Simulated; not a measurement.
Bi3+, 80 electrons, occupied as [Hg] (the NIST ground configuration).

Calculated with a radial shooting solver on a logarithmic mesh with Libxc functionals: Dirac Kohn-Sham, PBE, spin-unpolarised, spherical densities, finite nucleus; Fermi nuclear charge, rms radius 5.5211 fm.

Energy parts (Ry):
part                        energy
total                  -43146.2836
kinetic                 50395.7166
electron-nucleus      -109173.9876
Hartree                 16427.4709
exchange-correlation     -795.4836

Orbitals (lengths in bohr, moments of r in powers of bohr; r(max) is where P^2 peaks; r(90%) holds 90 % of the orbital's charge):
1s1/2: occ. 2; eigenvalue (Ry) -6650.135; r(max) 0.009661; r(90%) 0.0290; <r> 0.01580; <1/r> 103.2
2s1/2: occ. 2; eigenvalue (Ry) -1195.568; r(max) 0.05643; r(90%) 0.103; <r> 0.06579; <1/r> 25.57
2p1/2: occ. 2; eigenvalue (Ry) -1149.320; r(max) 0.04119; r(90%) 0.0902; <r> 0.05388; <1/r> 25.54
2p3/2: occ. 4; eigenvalue (Ry) -978.8458; r(max) 0.04902; r(90%) 0.102; <r> 0.06293; <1/r> 20.24
3s1/2: occ. 2; eigenvalue (Ry) -290.1305; r(max) 0.1588; r(90%) 0.252; <r> 0.1710; <1/r> 9.375
3p1/2: occ. 2; eigenvalue (Ry) -269.1030; r(max) 0.1478; r(90%) 0.244; <r> 0.1615; <1/r> 9.289
3p3/2: occ. 4; eigenvalue (Ry) -230.9345; r(max) 0.1636; r(90%) 0.266; <r> 0.1780; <1/r> 7.903
3d3/2: occ. 4; eigenvalue (Ry) -196.2753; r(max) 0.1269; r(90%) 0.240; <r> 0.1545; <1/r> 7.803
3d5/2: occ. 6; eigenvalue (Ry) -188.1822; r(max) 0.1312; r(90%) 0.247; <r> 0.1595; <1/r> 7.497
4s1/2: occ. 2; eigenvalue (Ry) -68.17677; r(max) 0.3564; r(90%) 0.541; <r> 0.3770; <1/r> 3.986
4p1/2: occ. 2; eigenvalue (Ry) -59.00816; r(max) 0.3537; r(90%) 0.548; <r> 0.3777; <1/r> 3.878
4p3/2: occ. 4; eigenvalue (Ry) -49.60208; r(max) 0.3855; r(90%) 0.597; <r> 0.4124; <1/r> 3.399
4d3/2: occ. 4; eigenvalue (Ry) -34.64041; r(max) 0.3763; r(90%) 0.619; <r> 0.4161; <1/r> 3.204
4d5/2: occ. 6; eigenvalue (Ry) -32.88440; r(max) 0.3859; r(90%) 0.635; <r> 0.4271; <1/r> 3.097
5s1/2: occ. 2; eigenvalue (Ry) -13.61080; r(max) 0.7719; r(90%) 1.18; <r> 0.8319; <1/r> 1.668
4f5/2: occ. 6; eigenvalue (Ry) -13.47060; r(max) 0.3399; r(90%) 0.693; <r> 0.4380; <1/r> 2.766
4f7/2: occ. 8; eigenvalue (Ry) -13.06697; r(max) 0.3443; r(90%) 0.703; <r> 0.4441; <1/r> 2.725
5p1/2: occ. 2; eigenvalue (Ry) -10.42912; r(max) 0.8072; r(90%) 1.27; <r> 0.8852; <1/r> 1.548
5p3/2: occ. 4; eigenvalue (Ry) -8.61706; r(max) 0.8833; r(90%) 1.40; <r> 0.9742; <1/r> 1.372
5d3/2: occ. 4; eigenvalue (Ry) -4.16149; r(max) 1.015; r(90%) 1.79; <r> 1.196; <1/r> 1.098
5d5/2: occ. 6; eigenvalue (Ry) -3.93715; r(max) 1.045; r(90%) 1.85; <r> 1.236; <1/r> 1.058
6s1/2: occ. 2; eigenvalue (Ry) -2.93659; r(max) 1.813; r(90%) 2.88; <r> 2.016; <1/r> 0.6405

The highest occupied level is 6s1/2 at -39.954 eV. Summed over all electrons, <r^2> = 41.15 bohr^2, which gives a Langevin (diamagnetic) susceptibility term of -32.6 x 10^-6 cm^3/mol. The electron density at the nucleus is 2.969e+06 e/bohr^3. The density falls to 0.001 e/bohr^3 at r = 3.46 bohr. For comparison, the ionisation energy in NIST's Atomic Spectra Database is 45.4 eV (measured). In exact Kohn-Sham theory the highest level is minus the ionisation energy, but local and semilocal functionals leave it too shallow, through self-interaction and a potential that decays too fast; potentials with the right tail come closer.

The run behind this took 0.15 s (wall time) on one thread (processor not recorded).
